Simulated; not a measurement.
Species: the protactinium ion Pa+. Configuration: [Rn] 5f2 7s2.

All-electron calculation, Dirac Kohn-Sham, PBE, spin-unpolarised, spherical densities, finite nucleus; open shells fill j = l - 1/2 first; Fermi nuclear charge, rms radius 5.6995 fm. Program: a radial shooting solver on a logarithmic mesh with Libxc functionals.

Energy parts (hartree):
| part | energy |
|---|---|
| total | -27286.2238 |
| kinetic | 33180.1360 |
| electron-nucleus | -70177.9756 |
| Hartree | 10180.2902 |
| exchange-correlation | -468.6743 |

Orbitals (lengths in bohr, moments of r in powers of bohr):
| orbital | occ. | eigenvalue (hartree) | <r^2> | <1/r> | <r^4> |
|---|---|---|---|---|---|
| 1s1/2 | 2 | -4139.290 | 0.0002703 | 120.1 | 2.080e-07 |
| 2s1/2 | 2 | -770.1131 | 0.003988 | 30.30 | 0.00002838 |
| 2p1/2 | 2 | -743.0531 | 0.002751 | 30.28 | 0.00001626 |
| 2p3/2 | 4 | -609.8383 | 0.003918 | 22.50 | 0.00003017 |
| 3s1/2 | 2 | -193.8340 | 0.02579 | 11.04 | 0.001010 |
| 3p1/2 | 2 | -181.3737 | 0.02317 | 10.96 | 0.0008572 |
| 3p3/2 | 4 | -150.7724 | 0.02931 | 8.903 | 0.001346 |
| 3d3/2 | 4 | -130.6924 | 0.02203 | 8.806 | 0.0008546 |
| 3d5/2 | 6 | -124.4457 | 0.02367 | 8.386 | 0.0009730 |
| 4s1/2 | 2 | -49.19403 | 0.1200 | 4.730 | 0.02065 |
| 4p1/2 | 2 | -43.56796 | 0.1198 | 4.623 | 0.02107 |
| 4p3/2 | 4 | -35.63627 | 0.1476 | 3.916 | 0.03182 |
| 4d3/2 | 4 | -26.58026 | 0.1476 | 3.735 | 0.03370 |
| 4d5/2 | 6 | -25.11662 | 0.1566 | 3.588 | 0.03781 |
| 4f5/2 | 6 | -13.22776 | 0.1518 | 3.315 | 0.04149 |
| 4f7/2 | 8 | -12.85049 | 0.1563 | 3.260 | 0.04389 |
| 5s1/2 | 2 | -11.01758 | 0.5218 | 2.087 | 0.3824 |
| 5p1/2 | 2 | -8.85121 | 0.5691 | 1.976 | 0.4632 |
| 5p3/2 | 4 | -7.00730 | 0.7024 | 1.716 | 0.7068 |
| 5d3/2 | 4 | -3.82544 | 0.9038 | 1.490 | 1.240 |
| 5d5/2 | 6 | -3.55361 | 0.9626 | 1.436 | 1.409 |
| 6s1/2 | 2 | -1.92972 | 2.551 | 0.8789 | 9.326 |
| 6p1/2 | 2 | -1.30897 | 3.210 | 0.7774 | 15.23 |
| 6p3/2 | 4 | -1.00637 | 4.144 | 0.6713 | 25.63 |
| 7s1/2 | 2 | -0.35686 | 15.86 | 0.3339 | 365.6 |
| 5f5/2 | 2 | -0.35548 | 2.960 | 0.8758 | 20.31 |
| 5f7/2 | 0 | -0.32918 | 3.165 | 0.8512 | 23.67 |

The highest occupied level is 5f5/2 at -9.673 eV. Summed over all electrons, <r^2> = 85.36 bohr^2, which gives a Langevin (diamagnetic) susceptibility term of -67.6 x 10^-6 cm^3/mol. The density falls to 0.001 e/bohr^3 at r = 5.04 bohr.

Time and hardware: the run behind this took 0.22 s (wall time) on one thread (processor not recorded).
